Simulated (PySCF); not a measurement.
PySCF 2.14 output of an unrestricted B97-3 calculation on a single atom or ion in ANO-RCC-VTZP (9s8p6d4f2g1h, 120 functions), with the spin-free X2C one-electron Hamiltonian (Gaussian nucleus):

```
SCF conv_tol = 1e-09
number electrons alpha = 48  beta = 44
    T. W. Keal and D. J. Tozer.,  J. Chem. Phys. 123, 121103 (2005)
cycle= 1 E= -27985.7555233658  delta_E= -0.0118  |g|= 0.0464  |ddm|= 0.159
cycle= 2 E= -27985.7559523787  delta_E= -0.000429  |g|= 0.0399  |ddm|= 0.0619
cycle= 3 E= -27985.7563791369  delta_E= -0.000427  |g|= 0.00563  |ddm|= 0.0242
cycle= 4 E= -27985.7563876631  delta_E= -8.53e-06  |g|= 0.000946  |ddm|= 0.00536
cycle= 5 E= -27985.7563928199  delta_E= -5.16e-06  |g|= 0.000604  |ddm|= 0.00641
cycle= 6 E= -27985.7563972547  delta_E= -4.43e-06  |g|= 0.000523  |ddm|= 0.00672
cycle= 7 E= -27985.7564057973  delta_E= -8.54e-06  |g|= 0.000368  |ddm|= 0.0167
cycle= 8 E= -27985.756411888  delta_E= -6.09e-06  |g|= 0.00034  |ddm|= 0.0197
cycle= 9 E= -27985.756412193  delta_E= -3.05e-07  |g|= 0.000315  |ddm|= 0.00106
cycle= 10 E= -27985.7564149779  delta_E= -2.78e-06  |g|= 0.000241  |ddm|= 0.0135
cycle= 11 E= -27985.7564160794  delta_E= -1.1e-06  |g|= 0.000169  |ddm|= 0.00801
cycle= 12 E= -27985.7564166297  delta_E= -5.5e-07  |g|= 0.000132  |ddm|= 0.00398
cycle= 13 E= -27985.7564173356  delta_E= -7.06e-07  |g|= 0.000108  |ddm|= 0.00549
cycle= 14 E= -27985.7564181337  delta_E= -7.98e-07  |g|= 9.41e-05  |ddm|= 0.00701
cycle= 15 E= -27985.7564194687  delta_E= -1.34e-06  |g|= 5e-05  |ddm|= 0.0167
cycle= 16 E= -27985.75641992  delta_E= -4.51e-07  |g|= 1.95e-05  |ddm|= 0.0138
cycle= 17 E= -27985.7564199408  delta_E= -2.08e-08  |g|= 6.46e-06  |ddm|= 0.00295
cycle= 18 E= -27985.7564199415  delta_E= -7.39e-10  |g|= 2.85e-06  |ddm|= 0.00075
converged SCF energy = -27985.7564199415  <S^2> = 6.0094392  2S+1 = 5.0037742
```

The run itself started from symmetry-adapted Hartree-Fock orbitals and held the occupation by maximum overlap, on a logarithmic radial grid, so the iterations belong to that start.

Q: Which element, charge and spin multiplicity is this?

A: U (uranium, neutral), multiplicity 5; the state was [Rn] 5f2 6d2 7s2, one real determinant (an excited configuration).

⟨L²⟩ = 36.02 against 72 for a pure L term, so this real determinant mixes terms. Spin-orbit coupling, absent here, splits the open shell strongly.
